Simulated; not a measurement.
No29+, configuration [Xe] 4f14 5d5.

Method: scalar-relativistic Kohn-Sham, SCAN, spin-polarised, spherical densities, finite nucleus; open shells are filled with parallel spins first (spin-orbit coupling, left out, can overturn this in heavy ions); meta-GGA in the generalised Kohn-Sham scheme; Fermi nuclear charge, rms radius 5.9 fm (estimated from 0.836 A^(1/3) + 0.57 fm); computed with a radial shooting solver on a logarithmic mesh with Libxc functionals.

Energy parts (hartree):
total: -36201.6922
kinetic: 44822.1760
electron-nucleus: -91430.3787
Hartree: 10945.3424
exchange-correlation: -538.8320

Orbitals (lengths in bohr, moments of r in powers of bohr; r(max) is where P^2 peaks):
orbital  occ.  eigenvalue (hartree)      <r>    r(max)
1s up       1             -5546.290  0.01161  0.006631
1s down     1             -5546.285  0.01161  0.006631
2s up       1             -1106.784  0.04867   0.04081
2s down     1             -1106.734  0.04867   0.04081
2p up       3             -887.0958  0.04691   0.03612
2p down     3             -887.0430  0.04691   0.03611
3s up       1             -311.3083   0.1259    0.1164
3s down     1             -311.2832   0.1259    0.1164
3p up       3             -251.5073   0.1327    0.1219
3p down     3             -251.4754   0.1327    0.1219
3d up       5             -207.7002   0.1215    0.1004
3d down     5             -207.6475   0.1215    0.1004
4s up       1             -105.5490   0.2690    0.2577
4s down     1             -105.4631   0.2690    0.2579
4p up       3             -85.92170   0.2937    0.2801
4p down     3             -85.84728   0.2936    0.2803
4d up       5             -69.07128   0.3025    0.2821
4d down     5             -68.97932   0.3023    0.2823
4f up       7             -52.42718   0.2895    0.2399
4f down     7             -52.33061   0.2891    0.2399
5s up       1             -45.57439   0.5259    0.5145
5s down     1             -45.16948   0.5243    0.5126
5p up       3             -38.72841   0.5802    0.5692
5p down     3             -38.28911   0.5790    0.5685
5d up       5             -32.18476   0.6277    0.6133

The highest occupied level is 5d up at -875.79 eV. The electron density at the nucleus is 1.636e+07 e/bohr^3 (large components only). For comparison, the ionisation energy in NIST's Atomic Spectra Database is 875 eV (theoretical). In exact Kohn-Sham theory the highest level is minus the ionisation energy, but local and semilocal functionals leave it too shallow, through self-interaction and a potential that decays too fast; potentials with the right tail come closer. The density falls to 0.001 e/bohr^3 at r = 1.46 bohr. Spin moment in Bohr magnetons: 5. The spin density at the nucleus is -156.6 e/bohr^3 (1s -14.9, 2s -24.7, 3s 6.5, 4s 132.0, 5s -255.6).

Empty levels of this run are not shown, since the potential may be unsettled where no density lies.

Cost: the run behind this took 0.27 s (wall time) on one thread (processor not recorded).
